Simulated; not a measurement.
Reactions of CH5NOS2W (`C[O][W]([NH2])(=[S])=[S]`).

Isolated molecules relaxed with PBE0-D4/def2-TZVP; ΔE leaves out vibrations. CBS: MP2 limit from def2 TZ/QZ plus the TZ coupled-cluster correction, frozen cores. This one scheme is used for every species. Triplets are unrestricted, without spin–orbit coupling. def2 core potentials past Kr. For W outer-core shells are correlated without core-valence functions, which leaves a few kJ/mol of doubt a bond. Each species was taken in one conformer, which may not be the lowest.

Q: Order these by ΔE at CCSD(T)/CBS, lowest first. (Best estimate.)
A. `C[O][W]([NH2])(=[S])=[S]` + H–F → `C[O][W]([F])(=[S])=[S]` + NH₃
B. `C[O][W]([NH2])(=[S])=[S]` → `[CH2]` (triplet) + `[NH2][W]([OH])(=[S])=[S]`
C. `C[O][W]([NH2])(=[S])=[S]` + NH₃ → `[NH2][W]([NH2])(=[S])=[S]` + CH₃OH
D. `C[O][W]([NH2])(=[S])=[S]` + CH₄ → `[CH3][W]([NH2])(=[S])=[S]` + CH₃OH
E. `C[O][W]([NH2])(=[S])=[S]` + H₂O → `[NH2][W]([OH])(=[S])=[S]` + CH₃OH
F. `C[O][W]([NH2])(=[S])=[S]` + HCl → `[NH2][W](=[S])(=[S])[Cl]` + CH₃OH

A: A (-0.37 eV), F (-0.24 eV), E (+0.18 eV), C (+0.41 eV), D (+1.18 eV), B (+4.07 eV).

Largest T1 diagnostic: 0.022, for `[NH2][W]([OH])(=[S])=[S]`.

Wall-clock times of runs on species here (2 to 11 atoms): PBE0-D4/def2-TZVP relaxation (13 runs), 0.65 s to 1.7 min each; PBE0-D4/def2-TZVP vibrational analysis (13 runs), 0.8 s to 3.5 min each. They ran on 2 to 8 threads of various AMD EPYC and Arm Neoverse processors (where recorded). Some hosts were shared with other jobs. The program was a development build.
